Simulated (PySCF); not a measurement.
A survey of 17O NMR shifts

Level of theory: coordinates at the GFN2-xTB level, GIAO PBE0/pcSseg-1 shieldings, in PySCF 2.14 (no relativistic terms, equivalent nuclei averaged, gas phase, a single conformation).

Shieldings were converted by a linear fit to measured shifts: 17O (scatter 10.7 ppm rms, 12.2 ppm with the 3 outliers that the fit left out vs liquid water, solution or neat liquid). Occasional misses reach two or three times the rms, and more in compound classes unlike the fitted ones.

**Question.** Give the 17O shifts of `C=C/C=C(\C)[Si](N)(N)OC`, `C=C1C=C/C1=C/NC(C)=O`.

**Answer.** 
| compound | environment | δ (ppm) |
| --- | --- | --- |
| C=C/C=C(\C)[Si](N)(N)OC | oxygen bonded to C, Si | -18.3 |
| C=C1C=C/C1=C/NC(C)=O | amide-type carbonyl oxygen | 363.1 |

**Question.** Order these by 17O shift, lowest first.
A. [O-][n+]1ccc(C2CC2)cc1
B. CCN[Si@@H](O)NC
C. CCCC(F)(F)S(=O)(=O)Cl
D. C#CC(=C)C(=C)CC(N)=O

**Answer.** B (-2.2 ppm, oxygen bonded to Si, H), C (220.2 ppm, S=O oxygen), D (347.1 ppm, amide-type carbonyl oxygen), A (378.7 ppm, oxygen bonded to N).

In solution the two oxygens of a carboxylic acid give one averaged line by proton exchange, and hydrogen bonding shields acid and N–H amide carbonyl oxygens by tens of ppm; neither is in these numbers.

Cost: 6 timed runs behind this (PBE0/pcSseg-1 NMR shielding; inputs of 17 to 24 atoms) took 37 s to 1.7 min of wall time each (median 52 s), on one thread of various Arm Neoverse processors (where recorded). Some hosts were shared, so the times are rough.
